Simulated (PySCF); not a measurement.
## Removing the step error of a finite difference

System: C3H10OSi, singlet, at a GFN2-xTB geometry, atoms displaced at random by about 0.08 Å a coordinate. Level: R2SCAN/6-31G, gradient (PySCF). Sums are taken with unrounded values, so a last digit can differ.

Central differences of the energy along y of atom 15 gave a gradient component of 0.005999 Eh/bohr at step 0.05 and 0.005696 Eh/bohr at step 0.2 (atomic units).

Task: Extrapolate to zero step.

Result: The leading error of a symmetric difference goes as h², so A(h) = A0 + c h². Then c = (0.005696 - (0.005999))/(0.2² - 0.05²) = -0.00807 (atomic units) and A0 = 0.005999 - c × 0.05² = 0.006019 Eh/bohr. The analytic value from the same program and level (with grid response) is 0.006020 Eh/bohr: the smaller step missed it by -0.000021, the extrapolation by -0.000001.
